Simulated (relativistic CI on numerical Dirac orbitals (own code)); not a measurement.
Electric-dipole lines of Ra13+

Method of calculation: Dirac-Coulomb-Breit CI, orbitals from a KLI potential per configuration, a model potential for QED, unscaled Slater integrals (own radial code, finite nucleus).

CI space (outside the closed core [Kr] 4d10 4f14): 5s2.5p6.5d7, 5s2.5p6.5d6.5f, 5s2.5p5.5d8, 5s2.5p6.5d6.6s, 5s2.5p4.5d9, 5s2.5p6.5d6.6p, 5s2.5p6.5d5.6s2, 5s2.5p6.5d6.5g, 5s.5p6.5d8, 5s2.5p6.5d5.6s.6p, 5s2.5p6.5d6.6d, 5s2.5p6.5d5.6p2, 5s2.5p6.5d6.7s, 5s2.5p5.5d7.6s, 5p6.5d9, 5s2.5p6.5d6.7p. Levels of other configurations are missing.

| λ vac (Å) | Lower | Upper | A (s⁻¹) | log gf | S velocity/length |
| --- | --- | --- | --- | --- | --- |
| 128.32 | 5s2.5p6.5d7 4F_9/2 [1] | 5s2.5p6.5d6.6p 4D°_7/2 [178] | 3.96e+10 | -0.11 | 0.95 |
| 129.47 | 5s2.5p6.5d7 4F_9/2 [1] | 5s2.5p6.5d6.5f 6D°_7/2 [163] | 2.37e+10 | -0.32 | 0.88 |
| 129.61 | 5s2.5p6.5d7 4F_9/2 [1] | 5s2.5p6.5d6.6p 4D°_7/2 [160] | 1.99e+10 | -0.40 | 0.95 |
| 130.51 | 5s2.5p6.5d7 2P_3/2 [2] | 5s2.5p6.5d6.6p 2P°_1/2 [187] | 8.34e+10 | -0.37 | 0.90 |
| 130.61 | 5s2.5p6.5d7 4F_9/2 [1] | 5s2.5p6.5d6.6p 4F°_9/2 [150] | 5.44e+10 | 0.14 | 0.92 |
| 131.57 | 5s2.5p6.5d7 4F_9/2 [1] | 5s2.5p6.5d6.5f 4G°_11/2 [141] | 1.86e+10 | -0.24 | 0.63 |
| 132.13 | 5s2.5p6.5d7 2P_3/2 [2] | 5s2.5p6.5d6.6p 4P°_5/2 [166] | 2.21e+10 | -0.46 | 0.99 |
| 132.24 | 5s2.5p6.5d7 4F_9/2 [1] | 5s2.5p6.5d6.5f 4F°_9/2 [135] | 1.65e+10 | -0.36 | 0.68 |
| 135.75 | 5s2.5p6.5d7 4F_7/2 [4] | 5s2.5p6.5d6.5f 2G°_9/2 [183] | 1.85e+10 | -0.29 | 0.87 |
| 136.00 | 5s2.5p6.5d7 2D_5/2 [3] | 5s2.5p6.5d6.6p 2F°_7/2 [142] | 1.72e+10 | -0.42 | 0.82 |
| 136.86 | 5s2.5p6.5d7 4F_9/2 [1] | 5s2.5p6.5d6.6p 4G°_11/2 [107] | 2.86e+10 | -0.02 | 0.94 |
| 137.22 | 5s2.5p6.5d7 2G_9/2 [6] | 5s2.5p6.5d6.6p 2H°_11/2 [196] | 1.78e+10 | -0.22 | 0.92 |
| 137.49 | 5s2.5p6.5d7 4F_9/2 [1] | 5s2.5p6.5d6.6p 4F°_9/2 [104] | 2.84e+10 | -0.09 | 0.87 |
| 138.07 | 5s2.5p6.5d7 4F_9/2 [1] | 5s2.5p6.5d6.6p 4G°_11/2 [101] | 1.27e+10 | -0.36 | 0.87 |
| 139.85 | 5s2.5p6.5d7 2H_11/2 [9] | 5s2.5p6.5d6.6p 2H°_11/2 [196] | 3.02e+10 | 0.03 | 0.84 |
| 140.45 | 5s2.5p6.5d7 4F_9/2 [1] | 5s2.5p6.5d6.6p 6P°_7/2 [92] | 1.49e+10 | -0.45 | 0.70 |
| 366.89 | 5s2.5p6.5d6.6s 6D_9/2 [20] | 5s2.5p6.5d6.6p 6F°_11/2 [156] | 1.35e+10 | 0.51 | 0.93 |
| 370.76 | 5s2.5p6.5d6.6s 6D_9/2 [20] | 5s2.5p6.5d6.6p 6F°_11/2 [152] | 8.75e+09 | 0.34 | 0.92 |
| 371.14 | 5s2.5p6.5d6.6s 4P_5/2 [22] | 5s2.5p6.5d6.6p 4D°_7/2 [184] | 7.71e+09 | 0.10 | 0.88 |
| 372.40 | 5s2.5p6.5d6.6s 6D_9/2 [20] | 5s2.5p6.5d6.6p 4F°_9/2 [150] | 8.87e+09 | 0.27 | 0.74 |
| 375.56 | 5s2.5p6.5d6.6s 4P_5/2 [22] | 5s2.5p6.5d6.6p 4D°_7/2 [175] | 8.71e+09 | 0.17 | 0.86 |
| 382.27 | 5s2.5p6.5d6.6s 4D_7/2 [21] | 5s2.5p6.5d6.6p 4P°_5/2 [166] | 8.59e+09 | 0.05 | 0.74 |
| 394.26 | 5s2.5p6.5d6.6s 4D_7/2 [21] | 5s2.5p6.5d6.6p 4F°_9/2 [150] | 8.93e+09 | 0.32 | 0.90 |
| 585.56 | 5s2.5p6.5d6.6s 6D_9/2 [20] | 5s2.5p6.5d6.6p 4F°_9/2 [74] | 2.93e+09 | 0.18 | 0.58 |
| 595.30 | 5s2.5p6.5d6.6s 4H_13/2 [32] | 5s2.5p6.5d6.6p 2I°_13/2 [105] | 2.08e+09 | 0.19 | 0.67 |
| 596.55 | 5s2.5p6.5d6.6s 6D_9/2 [26] | 5s2.5p6.5d6.6p 2H°_9/2 [95] | 2.27e+09 | 0.08 | 0.65 |
| 603.90 | 5s2.5p6.5d6.6s 6D_9/2 [20] | 5s2.5p6.5d6.6p 4D°_7/2 [72] | 3.66e+09 | 0.20 | 0.49 |
| 610.26 | 5s2.5p6.5d6.6s 4H_13/2 [32] | 5s2.5p6.5d6.6p 4G°_11/2 [101] | 2.14e+09 | 0.16 | 0.39 |
| 633.75 | 5s2.5p6.5d6.6s 2H_11/2 [34] | 5s2.5p6.5d6.6p 2I°_13/2 [105] | 2.56e+09 | 0.33 | 1.03 |
| 641.46 | 5s2.5p6.5d6.6s 4D_7/2 [21] | 5s2.5p6.5d6.6p 4F°_9/2 [74] | 2.16e+09 | 0.13 | 0.90 |

Terms are leading LS components. Brackets give the number of a level in order of energy, since labels repeat. The list gives strong lines, with weight on those to low levels, among the lowest 200 of 2787 levels, so that lines to higher ones, which can be the strongest, are missing. Levels whose partners in the same complex of configurations lie outside the list can be far off, and so can their lines. Rates are taken at the computed energies, electric ones in the length gauge. A velocity-to-length ratio far from 1 marks an uncertain rate.

At this charge energies of transitions that change n are usually good to better than 1 %, and those within a shell (Δn = 0) to a few per cent. Terms inside the open d or f shell come out 10 to 20 % too wide with unscaled integrals. Levels and lines within the n = 5 or 6 shells can be off by up to 10 % or somewhat more, and those that change n by about 2 %, since core polarisation is missing.

LS names give the leading component of a level, which can be under half, so a name can repeat, a term be missing and a line seem to break the LS rules.

Cost: the calculation behind this needed 2.7 s of wall time on one thread (processor not recorded).
